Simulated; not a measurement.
Results of a calculation; reference values are marked as such.
Spin polarisation of the 6p3 shell in Po+. Start: [Hg] 6p(up 1.5, down 1.5); electrons of 6p are moved from spin down to spin up, other shells keep equal spins. Code: a radial shooting solver on a logarithmic mesh with Libxc functionals. Model: scalar-relativistic Kohn-Sham, LDA (Slater exchange, Perdew-Wang correlation), spin-polarised, spherical densities, finite nucleus; Fermi nuclear charge, rms radius of each element as measured or else 0.836 A^(1/3) + 0.57 fm.

moment (Bohr magnetons) = 0: E - E(0) (eV) 0.000; e(6p up) (eV) -13.221; e(6p down) (eV) -13.221; 6s down minus up (eV) 0.000; 5d down minus up (eV) 0.000; 5p down minus up (eV) 0.000
moment (Bohr magnetons) = 0.75: E - E(0) (eV) -0.078; e(6p up) (eV) -13.417; e(6p down) (eV) -12.998; 6s down minus up (eV) 0.378; 5d down minus up (eV) 0.100; 5p down minus up (eV) 0.043
moment (Bohr magnetons) = 1.5: E - E(0) (eV) -0.315; e(6p up) (eV) -13.591; e(6p down) (eV) -12.744; 6s down minus up (eV) 0.760; 5d down minus up (eV) 0.200; 5p down minus up (eV) 0.085
moment (Bohr magnetons) = 2.25: E - E(0) (eV) -0.715; e(6p up) (eV) -13.742; e(6p down) (eV) -12.455; 6s down minus up (eV) 1.151; 5d down minus up (eV) 0.301; 5p down minus up (eV) 0.128
moment (Bohr magnetons) = 3: E - E(0) (eV) -1.283; e(6p up) (eV) -13.870; e(6p down) (eV) -12.123; 6s down minus up (eV) 1.553; 5d down minus up (eV) 0.403; 5p down minus up (eV) 0.170

At moment 3 the spin-polarisation energy is -1.283 eV and the 6p exchange splitting 1.747 eV, that is 0.582 eV per Bohr magneton; E = -I m^2/4 would give I = 0.570 eV.

Timing: 5 timed runs behind this took 0.22 to 0.24 s of wall time each (median 0.23 s), on one thread (processor not recorded).
